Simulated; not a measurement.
The numbers below are computed, except where a source is named.
The titanium ion Ti9+, 13 electrons, occupied as [Ne] 3s2 4f1 (not the ground configuration). Code: a radial shooting solver on a logarithmic mesh with Libxc functionals. Model: scalar-relativistic Kohn-Sham, B86b exchange with PBE correlation, spin-polarised, spherical densities, point nucleus; open shells are filled with parallel spins first.

X-ray form factor f0, the Fourier transform of the density (f0(0) = 13):

sin(theta)/lambda (1/angstrom),f0 (electrons)
0.05,12.895
0.1,12.600
0.15,12.168
0.2,11.661
0.25,11.132
0.3,10.618
0.4,9.677
0.5,8.849
0.6,8.108
0.8,6.829
1,5.737
1.25,4.539
1.5,3.540
2,2.229

Time and hardware: the run behind this took 0.16 s on one thread (processor not recorded).
